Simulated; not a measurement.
Steps of a relaxation of C3H5BF2 (`C=CCB(F)F`) with RKS PBE-D4/def2-SVP.

```sh
$ dft run in.yaml --threads 4 --pin off --events-out ev --progress --plain --max-ram 10444MiB
```

```yaml
crystal:
  periodic: [false, false, false]
  atoms:
    - {symbol: C, position_ang: [-0.470600, -1.574500, 0.614000]}
    - {symbol: C, position_ang: [0.216000, -0.447300, 0.854900]}
    - {symbol: C, position_ang: [0.738700, 0.414300, -0.261200]}
    - {symbol: B, position_ang: [-0.298500, 1.322300, -0.899100]}
    - {symbol: F, position_ang: [-0.678400, 1.181200, -2.319200]}
    - {symbol: F, position_ang: [-1.090900, 2.282900, -0.085000]}
    - {symbol: H, position_ang: [-0.724700, -1.818300, -0.413900]}
    - {symbol: H, position_ang: [-0.857400, -2.116500, 1.414400]}
    - {symbol: H, position_ang: [0.447100, -0.168200, 1.928800]}
    - {symbol: H, position_ang: [1.550000, 1.089500, 0.192600]}
    - {symbol: H, position_ang: [1.234000, -0.222200, -1.005700]}
basis:
  gaussian: {orbitals: def2-SVP}
hamiltonian: {xc: pbe, dispersion: d4}
relax: {f_tol: 0.03, max_steps: 200}
```

Positions (Å) and forces (eV/Å) along the path, 13 of 40 steps:

```xyz
11
step=1 energy=-9287.0101 eV
C    -0.471   -1.575    0.614    0.617    1.679   -1.083
C     0.216   -0.447    0.855    0.011   -0.097    0.901
C     0.739    0.414   -0.261    1.933    0.616    1.144
B    -0.298    1.322   -0.899   -4.088    2.255   -1.660
F    -0.678    1.181   -2.319    0.945    0.742    4.041
F    -1.091    2.283   -0.085    2.280   -2.648   -2.665
H    -0.725   -1.818   -0.414   -0.153   -0.452   -0.439
H    -0.857   -2.116    1.414   -0.844   -1.515    1.629
H     0.447   -0.168    1.929   -0.225   -0.036   -0.909
H     1.550    1.089    0.193   -0.612   -0.479   -0.592
H     1.234   -0.222   -1.006    0.137   -0.065   -0.368
11
step=4 energy=-9287.9352 eV
C    -0.499   -1.573    0.628    0.135   -0.223   -0.274
C     0.176   -0.424    0.814    0.133    0.148   -0.091
C     0.799    0.417   -0.290   -0.119   -0.391   -0.146
B    -0.332    1.321   -0.872    0.323    0.018    0.349
F    -0.687    1.290   -2.151   -0.328    0.182   -0.078
F    -0.929    2.171   -0.035   -0.351    0.184   -0.346
H    -0.626   -2.016   -0.381    0.081    0.065    0.171
H    -0.902   -2.157    1.469   -0.103    0.133    0.028
H     0.239   -0.002    1.831    0.044   -0.035    0.054
H     1.564    1.113    0.098    0.222   -0.049    0.207
H     1.261   -0.196   -1.092   -0.038   -0.032    0.125
11
step=5 energy=-9287.9714 eV
C    -0.482   -1.582    0.625    0.019   -0.164   -0.069
C     0.184   -0.429    0.814    0.031    0.095   -0.048
C     0.796    0.414   -0.288   -0.025   -0.114   -0.076
B    -0.333    1.337   -0.870    0.040    0.067    0.203
F    -0.712    1.300   -2.150   -0.103    0.108    0.178
F    -0.948    2.201   -0.052   -0.070   -0.044   -0.356
H    -0.582   -2.036   -0.379    0.015    0.049    0.089
H    -0.938   -2.135    1.465    0.053    0.091   -0.058
H     0.250   -0.012    1.835   -0.032    0.007    0.014
H     1.581    1.090    0.108    0.105   -0.078    0.094
H     1.249   -0.206   -1.088   -0.034   -0.018    0.029
11
step=7 energy=-9287.9120 eV rejected
C    -0.427   -1.639    0.614   -0.620   -1.417   -0.048
C     0.124   -0.460    0.812    1.165    2.607   -0.907
C     0.792    0.443   -0.306   -0.614   -1.198    0.857
B    -0.315    1.409   -0.856    0.020    0.034    0.171
F    -0.866    1.256   -2.060   -0.026   -0.008   -0.012
F    -0.775    2.418   -0.114   -0.038    0.023   -0.038
H    -0.405   -2.166   -0.353   -0.006    0.068   -0.079
H    -0.929   -2.158    1.444    0.001   -0.113    0.037
H     0.087    0.044    1.794   -0.115   -0.150    0.063
H     1.615    1.014    0.165    0.109    0.000   -0.121
H     1.166   -0.216   -1.118    0.123    0.154    0.077
11
step=16 energy=-9288.0181 eV
C    -0.358   -1.692    0.653    0.013   -0.011    0.004
C     0.048   -0.415    0.765    0.004    0.022   -0.004
C     0.724    0.386   -0.323   -0.020   -0.008    0.017
B    -0.292    1.474   -0.835    0.003    0.002    0.034
F    -0.852    1.418   -2.042   -0.013    0.001   -0.045
F    -0.670    2.489   -0.055    0.012   -0.011    0.003
H    -0.187   -2.273   -0.269   -0.005    0.003    0.004
H    -0.867   -2.205    1.484   -0.006    0.002   -0.001
H    -0.149    0.129    1.707   -0.003   -0.008    0.001
H     1.619    0.903    0.089    0.008    0.002   -0.003
H     1.049   -0.271   -1.154    0.008    0.006   -0.011
11
step=21 energy=-9288.0186 eV rejected
C    -0.346   -1.704    0.678    0.042   -0.008    0.011
C     0.035   -0.417    0.764    0.004   -0.002   -0.003
C     0.697    0.373   -0.339   -0.002    0.006   -0.007
B    -0.287    1.494   -0.842   -0.078   -0.002   -0.050
F    -0.762    1.530   -2.090    0.049    0.016    0.108
F    -0.717    2.451   -0.016    0.018   -0.023   -0.048
H    -0.163   -2.301   -0.231   -0.013    0.004   -0.004
H    -0.837   -2.213    1.522   -0.016    0.011   -0.009
H    -0.168    0.139    1.697   -0.002    0.002   -0.002
H     1.609    0.877    0.055   -0.001   -0.004    0.000
H     1.004   -0.285   -1.176    0.000    0.000    0.004
11
step=23 energy=-9288.0189 eV
C    -0.343   -1.704    0.678    0.006    0.004    0.004
C     0.038   -0.417    0.764   -0.001   -0.007    0.000
C     0.698    0.372   -0.339    0.018    0.011   -0.006
B    -0.288    1.492   -0.841   -0.041   -0.020    0.000
F    -0.762    1.530   -2.087    0.020    0.012    0.024
F    -0.720    2.448   -0.015    0.010    0.000   -0.018
H    -0.163   -2.302   -0.231   -0.009    0.005   -0.003
H    -0.845   -2.208    1.519    0.006   -0.003    0.002
H    -0.165    0.139    1.698   -0.007    0.002   -0.007
H     1.610    0.879    0.053    0.001   -0.002    0.002
H     1.005   -0.285   -1.177   -0.003   -0.002    0.002
11
step=29 energy=-9288.0197 eV
C    -0.332   -1.714    0.704    0.011   -0.016    0.000
C     0.034   -0.422    0.767    0.005    0.024   -0.006
C     0.669    0.360   -0.355   -0.017   -0.028    0.020
B    -0.289    1.508   -0.849   -0.014    0.040   -0.033
F    -0.640    1.652   -2.128    0.013   -0.002    0.079
F    -0.796    2.397    0.008    0.009   -0.035   -0.042
H    -0.158   -2.321   -0.200   -0.010    0.001   -0.004
H    -0.813   -2.215    1.559    0.003    0.002   -0.001
H    -0.161    0.143    1.696   -0.009    0.005    0.002
H     1.597    0.856    0.015    0.004    0.004   -0.011
H     0.956   -0.301   -1.197    0.005    0.005   -0.004
11
step=30 energy=-9288.0198 eV
C    -0.328   -1.717    0.714    0.012   -0.020   -0.005
C     0.032   -0.424    0.769    0.011    0.041   -0.019
C     0.658    0.356   -0.361   -0.014   -0.030    0.034
B    -0.287    1.515   -0.851   -0.073    0.033   -0.069
F    -0.596    1.694   -2.139    0.033    0.001    0.137
F    -0.827    2.378    0.013    0.032   -0.040   -0.063
H    -0.156   -2.326   -0.190   -0.009   -0.001   -0.004
H    -0.801   -2.218    1.573    0.002    0.004    0.001
H    -0.160    0.146    1.697   -0.009    0.003    0.002
H     1.594    0.846    0.000    0.009    0.002   -0.011
H     0.936   -0.306   -1.205    0.006    0.006   -0.003
11
step=31 energy=-9288.0200 eV
C    -0.324   -1.719    0.718   -0.005   -0.012   -0.009
C     0.031   -0.424    0.770    0.016    0.031   -0.022
C     0.654    0.354   -0.363   -0.034   -0.039    0.036
B    -0.290    1.515   -0.852   -0.003    0.066   -0.073
F    -0.577    1.711   -2.141    0.010   -0.011    0.125
F    -0.835    2.372    0.014    0.008   -0.044   -0.051
H    -0.157   -2.328   -0.186    0.002   -0.003    0.001
H    -0.796   -2.219    1.578    0.002    0.004    0.003
H    -0.162    0.147    1.696   -0.002    0.000    0.002
H     1.592    0.844   -0.007    0.003    0.007   -0.011
H     0.929   -0.308   -1.208    0.003    0.002    0.001
11
step=33 energy=-9288.0208 eV
C    -0.320   -1.722    0.727    0.018    0.007    0.010
C     0.027   -0.424    0.770    0.010   -0.016   -0.012
C     0.642    0.347   -0.369   -0.001    0.005    0.006
B    -0.287    1.523   -0.852    0.020   -0.013   -0.038
F    -0.530    1.759   -2.142    0.003    0.002    0.029
F    -0.865    2.349    0.020   -0.016    0.015    0.007
H    -0.144   -2.339   -0.171   -0.013    0.008    0.000
H    -0.788   -2.218    1.592    0.002    0.000    0.001
H    -0.167    0.152    1.693   -0.008   -0.004   -0.010
H     1.590    0.831   -0.028   -0.007    0.000    0.002
H     0.908   -0.315   -1.218   -0.007   -0.004    0.005
11
step=38 energy=-9288.0217 eV
C    -0.310   -1.729    0.745   -0.004   -0.005   -0.003
C     0.024   -0.428    0.769    0.000   -0.001    0.013
C     0.621    0.339   -0.380    0.009    0.016   -0.022
B    -0.285    1.535   -0.857    0.001   -0.012    0.023
F    -0.442    1.843   -2.144    0.001    0.007    0.019
F    -0.921    2.312    0.021    0.001   -0.001   -0.031
H    -0.143   -2.354   -0.149    0.003    0.005    0.002
H    -0.763   -2.220    1.620    0.002    0.002   -0.001
H    -0.169    0.156    1.688    0.001   -0.001    0.000
H     1.581    0.814   -0.058   -0.011   -0.008   -0.002
H     0.871   -0.324   -1.233   -0.003   -0.002    0.002
11
step=40 energy=-9288.0222 eV
C    -0.304   -1.731    0.754    0.002   -0.006   -0.001
C     0.024   -0.428    0.773   -0.006   -0.003   -0.005
C     0.609    0.335   -0.385   -0.022   -0.011    0.001
B    -0.285    1.541   -0.859   -0.012    0.010   -0.008
F    -0.386    1.891   -2.142    0.011   -0.012    0.029
F    -0.961    2.292    0.012    0.010   -0.014   -0.010
H    -0.142   -2.355   -0.141    0.001   -0.001    0.003
H    -0.746   -2.224    1.634   -0.003    0.003   -0.002
H    -0.165    0.155    1.693    0.009    0.013   -0.004
H     1.578    0.800   -0.078    0.010    0.006   -0.001
H     0.844   -0.334   -1.239   -0.001    0.016   -0.002
```

It took 22 s on 4 threads of an AMD EPYC 9R45 on a shared host, with 0.16 GiB of host memory at the peak.
